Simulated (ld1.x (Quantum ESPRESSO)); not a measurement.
PBEsol TM semilocal dataset for calcium, scalar-relativistic all-electron reference.

ld1.x (Quantum ESPRESSO) 7.5 was run on this input:

```
&input
   title='Ca', zed=20., rel=1, dft='PBESOL', iswitch=3,
   config='[Ar] 3d0 4s1.5 4p0.5 4f-2',
   nld=4, rlderiv=1.95, eminld=-6.0, emaxld=5.0, deld=0.02
 /
 &inputp
   pseudotype=1, tm=.true., lloc=3,
   nlcc=.false.,
   file_pseudopw='Ca.pp', file_wfcaegen='ae.wfc', file_wfcncgen='nc.wfc'
 /
4
3S  1  0   2.00   0.00  1.10  1.10  0.0
3P  2  1   6.00   0.00  1.15  1.15  0.0
3D  3  2   0.00   0.00  1.65  1.65  0.0
4F  4  3  -2.00   0.40  1.80  1.80  0.0
 &test
   configts(1)='3s2 3p6 3d0 4s1.5 4p0.5'
 /
```

Command:

```bash
ld1.x < Ca.in > Ca.out
```

The program printed (shortened: banner, matrices, multipoles, cross overlaps and the repeated all-electron block are left out):

```
Program LD1 v.7.5
     --------------------------- All-electron run ----------------------------

     Ca
     scalar relativistic calculation

     atomic number is 20.00
     dft =PBESOL   lsd =0 sic =0 latt =0  beta=0.20 tr2=1.0E-14
     Exchange-correlation= PBESOL
                           (   1   4  10   8   0   0   0)
     mesh =1169 r(mesh) =  99.90979 a.u. xmin = -7.00 dx = 0.01250
     1 Ry =  13.60569312 eV, c = 137.03599908

     n l     nl                  e(Ry)          e(Ha)          e(eV)
     1 0     1S 1( 2.00)      -289.9348      -144.9674     -3944.7645
     2 0     2S 1( 2.00)       -30.4634       -15.2317      -414.4761
     2 1     2P 1( 6.00)       -24.6355       -12.3178      -335.1833
     3 0     3S 1( 2.00)        -3.5028        -1.7514       -47.6582
     3 1     3P 1( 6.00)        -2.1050        -1.0525       -28.6396
     3 2     3D 1( 0.00)        -0.1843        -0.0922        -2.5077
     4 0     4S 1( 1.50)        -0.3015        -0.1508        -4.1021
     4 1     4P 1( 0.50)        -0.1231        -0.0616        -1.6755

     final scf error:  8.5E-15 reached in  23 iterations

     Etot =   -1358.849374 Ry,    -679.424687 Ha,  -18488.087588 eV

     Ekin =    1367.881909 Ry,     683.940955 Ha,   18610.981487 eV
     Encl =   -3228.192997 Ry,   -1614.096498 Ha,  -43921.803253 eV
     Eh   =     571.623074 Ry,     285.811537 Ha,    7777.328126 eV
     Exc  =     -70.161361 Ry,     -35.080681 Ha,    -954.593947 eV

     normalization and overlap integrals

     s(1S/1S) =  1.000000  <r> =   0.0769  <r2> =    0.0080  r(max) =   0.0506
     s(2S/2S) =  1.000000  <r> =   0.3647  <r2> =    0.1576  r(max) =   0.2987
     s(2P/2P) =  1.000000  <r> =   0.3280  <r2> =    0.1332  r(max) =   0.2477
     s(3S/3S) =  1.000000  <r> =   1.1566  <r2> =    1.5444  r(max) =   0.9918
     s(3P/3P) =  1.000000  <r> =   1.2704  <r2> =    1.9051  r(max) =   1.0427
     s(3D/3D) =  1.000000  <r> =   2.2634  <r2> =    7.1331  r(max) =   1.2735
     s(4S/4S) =  1.000000  <r> =   3.9757  <r2> =   18.1111  r(max) =   3.3763
     s(4P/4P) =  1.000000  <r> =   5.2628  <r2> =   32.1368  r(max) =   4.3352

     ------------------------ End of All-electron run ------------------------

     --------------------- Generating NC pseudopotential ---------------------

      Generating local pot.: lloc=3, matching radius rcloc =   1.8000

      Wfc   3S  rcut= 1.110  Using Troullier-Martins method

      Wfc   3P  rcut= 1.138  Using Troullier-Martins method

      Wfc   3D  rcut= 1.656  Using Troullier-Martins method

     ------------------- End of pseudopotential generation -------------------

     Computing logarithmic derivative in   1.96018
     Message from routine run_pseudo:
     Warning: convergence not achieved
     Computing logarithmic derivative in   1.96018
     Computing the partial wave expansion
     R is outside the sphere for l=    0 j= 0.00
     R is outside the sphere for l=    1 j= 0.00
     R is outside the sphere for l=    2 j= 0.00
       no projector for channel:   3

     ---------------------- Testing the pseudopotential ----------------------

     Ca
     scalar relativistic calculation

     atomic number is 20.00   valence charge is 10.00
     dft =PBESOL   lsd =0 sic =0 latt =0  beta=0.20 tr2=1.0E-14
     mesh =1169 r(mesh) =  99.90979 xmin = -7.00 dx = 0.01250

     n l     nl             e AE (Ry)        e PS (Ry)    De AE-PS (Ry)
     1 0     3S   1( 2.00)       -3.50281       -3.50286        0.00005
     2 1     3P   1( 6.00)       -2.10497       -2.10500        0.00003
     3 2     3D   1( 0.00)       -0.18431       -0.18431       -0.00000
     2 0     4S   1( 1.50)       -0.30150       -0.30329        0.00178
     3 1     4P   1( 0.50)       -0.12314       -0.12337        0.00023

     eps = 5.0E-14  iter =201

     Etot =   -1358.849374 Ry,    -679.424687 Ha,  -18488.087588 eV
     Etotps =   -73.191547 Ry,     -36.595773 Ha,    -995.821724 eV

     Ekin =      26.008662 Ry,      13.004331 Ha,     353.865872 eV
     Encl =    -152.618743 Ry,     -76.309372 Ha,   -2076.483787 eV
     Ehrt =      55.985493 Ry,      27.992747 Ha,     761.721440 eV
     Ecxc =      -9.683916 Ry,      -4.841958 Ha,    -131.756385 eV
     Epseu=       7.116957 Ry,       3.558479 Ha,      96.831135 eV

     ---------------------- End of pseudopotential test ----------------------
```

Generation and configuration tests took about 5.7 s on one core of a shared server CPU.
